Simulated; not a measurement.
Reaction (silylene formation by 1,1-elimination): `F[Si@H](Cl)[C@H]1BO1` → `FC1BO1` + `[SiH]Cl`

Computed with an electronic-structure code on PBE0-D4/def2-TZVP structures; ΔE is electronic, products minus reactants. CBS: MP2 limit from def2 TZ/QZ plus the TZ coupled-cluster correction, frozen cores. This one scheme is used for every species. Functionals use def2-TZVPP. Each species was taken in one conformer, which may not be the lowest.

```
               species  PBE0-D4 energy (Eh)
`F[Si@H](Cl)[C@H]1BO1`           -989.23030
              `FC1BO1`           -239.04934
             `[SiH]Cl`           -750.02858
```

(1) Work out ΔE.

Largest T1 diagnostic among the species: 0.016.

Answers

(1) ΔE = (-239.04934) + (-750.02858) − (-989.23030) = 0.15238 Eh = +4.15 eV. CCSD(T)/CBS gives +4.24 eV.

From PBE to PBE0 (25 % exact exchange), in def2-TZVPP and without D4, ΔE moves by +0.19 eV. The D4 term adds +0.16 eV with B3LYP and +0.09 eV with PBE0; it sums over pairs of atoms, weighted by their polarisabilities, and B3LYP, whose exchange is more repulsive, gets the larger term.

B3LYP here is the variant with VWN-RPA as its local correlation; programs differ in this.

Wall times of runs on species here (3 to 9 atoms): PBE0-D4/def2-TZVPP single point (3 runs), 0.91 to 3.3 s each on 2 to 4 threads; PBE0-D4/def2-TZVP vibrational analysis (2 runs), 11 to 50 s each on 2 threads. They ran on Arm Neoverse V1 or Arm Neoverse V2 (where recorded). Some hosts were shared, and the program was a development build.
